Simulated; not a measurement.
Computed order of ionisation of francium. At each step one electron was removed from each of the four highest sub-shells of the ion before, moves of one valence electron (up to charge 6) and the configuration listed by NIST were tried, and the lowest configuration was kept. Code: a radial shooting solver on a logarithmic mesh with Libxc functionals. Model: Dirac Kohn-Sham, BLYP, spin-unpolarised, spherical densities, finite nucleus; Fermi nuclear charge, rms radius of each element as measured or else 0.836 A^(1/3) + 0.57 fm. Sub-shells are occupied by j as written (lower j first in brackets).

| species | lowest configuration found | NIST configuration | margin to the next tried (eV) | IE (eV) | NIST IE (eV) | kind |
|---|---|---|---|---|---|---|
| Fr | [Rn] 7s1 | same | 1.505 | 4.046 | 4.073 | exp. |
| Fr+ | [Rn] | same | 10.699 | 20.499 | 22 | semi-emp. |
| Fr2+ | [Hg] 6p(1/2: 2, 3/2: 3) | same | 5.067 | 29.957 | 34 | semi-emp. |
| Fr3+ | [Hg] 6p(1/2: 2, 3/2: 2) | same | 5.493 | 39.989 | 39 | theory |
| Fr4+ | [Hg] 6p(1/2: 2, 3/2: 1) | same | 5.936 | 50.512 | 50 | theory |
| Fr5+ | [Hg] 6p(1/2: 2, 3/2: 0) | same | 6.394 | 68.332 | 67 | theory |
| Fr6+ | [Hg] 6p(1/2: 1, 3/2: 0) | same | 14.969 | 80.699 | 80 | theory |
| Fr7+ | [Hg] | same | 15.490 | 109.45 | 106 | theory |
| Fr8+ | [Xe] 4f14 5d10 6s1 | same | 36.779 | 123.66 | 120 | theory |
| Fr9+ | [Xe] 4f14 5d10 | same | 38.996 | 179.50 | 179 | theory |
| Fr10+ | [Xe] 4f14 5d(3/2: 4, 5/2: 5) | same | 5.552 | 201.26 | 200 | theory |
| Fr11+ | [Xe] 4f14 5d(3/2: 4, 5/2: 4) | same | 5.771 | 223.57 | 222 | theory |
| Fr12+ | [Xe] 4f14 5d(3/2: 4, 5/2: 3) | same | 5.993 | 246.39 | 245 | theory |
| Fr13+ | [Xe] 4f14 5d(3/2: 4, 5/2: 2) | same | 6.218 | 269.71 | 269 | theory |

Reference values: NIST Atomic Spectra Database (exp. = measured, semi-emp. = semi-empirical, theory = theoretical value adopted there). Spin polarisation and multiplet splitting are left out, so open shells lie too high by an amount that depends on their filling. Tried without a valid solution: [Rn] 5f(5/2: 1, 7/2: 0).

Beside tabulated values, note that spin-unpolarised runs miss the spin-polarisation part of the exchange energy of open shells.

Timing: 15 timed runs behind this took 0.16 to 3.6 s of wall time each (median 0.17 s), on one thread (processor not recorded).
